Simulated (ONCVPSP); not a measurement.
# What the settings do to the ONCV potential of thorium

Base potential:

Th, optimised norm-conserving Vanderbilt (ONCV), made with ONCVPSP 4.0.1 (PBE, scalar-relativistic). Core [Xe] 4f14 5d10, reference 6s2 6p6 6d2.5 7s1.5. Waves: 6s+7s: rc 2.55 bohr, ncon 4, nbas 8, qcut 5.7 1/bohr, 2 projectors; 6p: rc 2.45 bohr, ncon 3, nbas 7, qcut 6.2 1/bohr, 2 projectors, debl 1.8 Ha; 6d: rc 3.90 bohr, ncon 4, nbas 8, qcut 4.9 1/bohr, 2 projectors, debl 2.1 Ha; f scattering state at 0.07 Ha: rc 3.40 bohr, ncon 4, nbas 8, qcut 3.6 1/bohr, 3 projectors, debl 2.8 Ha. Local part: polynomial inside 2.25 bohr (lpopt 5, dvloc0 2 Ha). Core correction: polynomial model core, fcfact 0.45.

In the f channel the program set the typed energies aside and used -0.121, 2.679, 5.479 Ha.

All-electron outer shells of the reference configuration (PBE, scalar-relativistic, ld1.x):

| shell | level (eV) | outermost node (bohr) | outermost maximum (bohr) |
| --- | --- | --- | --- |
| 6s | -45.35 | 0.81 | 1.42 |
| 6p | -22.85 | 0.93 | 1.67 |
| 7s | -4.21 | 1.82 | 3.53 |
| 6d | -2.79 | 1.13 | 2.43 |

Cutoffs, loose and tight: the cutoffs (Ha) at which the residual kinetic energy of the hardest occupied pseudo-wave falls to 1 and 0.1 mHa per electron. They do not see the model core or the augmentation charge, which bear on the density cutoff. Test errors are all-electron minus pseudo excitation energies from the reference, over the configurations 6s2 6p6 6d2 7s2; 6s2 6p6 6d2 7s1; 6s2 6p6 6d2 7s0; 6s1 6p6 6d2 7s2. A dash means not determined; rows that change the core or the reference have their own tests.

1 further variants are left out, since the program set their typed debl aside.

For the base: The cutoffs count occupied waves only; projector 3 of the f channel, the hardest unoccupied one, needs 43 Ha at the loose tolerance.

A true bound ghost makes a file unfit for plane-wave use even where its test errors are small: the radial tests pick states by their node count and pass the ghost by.

| change | outcome | cutoff, loose | cutoff, tight | bound ghosts | GHOST(+) flags above zero | largest test error (meV) |
| --- | --- | --- | --- | --- | --- | --- |
| base | generated, projector energies reset by the program | 12 Ha | 14 Ha | f | f | -166 |
| core correction polynomial model core, fcfact 0.78 | generated, projector energies reset by the program | 12 Ha | 14 Ha | f | f | -167 |
| d: qcut 6.7 | generated, projector energies reset by the program | 12 Ha | 14 Ha | f | d, f | -164 |
| s: qcut 7.1 | failed: ERROR pspot: first pseudo wave function has node, program will stop | – | – | – | – | – |
| core [Xe] 4f14, valence charge 22; reference 5d10 6s2 6p6 6d2 7s2; waves now 6s+7s: rc 2.00 bohr, ncon 4, nbas 9, qcut 6.3 1/bohr, 2 projectors; 6p: rc 2.85 bohr, ncon 4, nbas 8, qcut 4.5 1/bohr, 1 projector; 5d+6d: rc 1.25 bohr, ncon 4, nbas 8, qcut 11.7 1/bohr, 2 projectors; f scattering state at 0.4 Ha: rc 2.45 bohr, ncon 4, nbas 7, qcut 5.1 1/bohr, 2 projectors, debl 2.7 Ha; local potential polynomial inside 0.90 bohr (lpopt 5, dvloc0 0 Ha) | failed: ERROR pspot: first pseudo wave function has node, program will stop | – | – | – | – | – |

Q: What comes out with this change to the base: reference 6s2 6p6 6d2 7s1.5; f: rc 2.45, qcut 5?

A: outcome: generated, projector energies reset by the program; cutoff, loose: 12 Ha; cutoff, tight: 14 Ha; bound ghosts: none; GHOST(+) flags above zero: none; largest test error (meV): -20.

Q: What comes out with this change to the base: functional PBEsol; f: rc 2.45, qcut 5?

A: outcome: generated, projector energies reset by the program; cutoff, loose: 11 Ha; cutoff, tight: 14 Ha; bound ghosts: none; GHOST(+) flags above zero: none; largest test error (meV): -165.

Q: What comes out with this change to the base: all radii but the core radius scaled by about 0.91 (s 2.32, p 2.22, d 3.54, f 3.08 bohr); local potential polynomial inside 2.04 bohr (lpopt 5, dvloc0 2 Ha)?

A: outcome: generated, projector energies reset by the program; cutoff, loose: 13 Ha; cutoff, tight: 15 Ha; bound ghosts: p; GHOST(+) flags above zero: s, p; largest test error (meV): -109.

Cost: 8 timed runs behind this (2 unconverged or failed) lasted 0.18 to 5.3 s of wall time each (median 5.1 s), on one thread (processor not recorded).
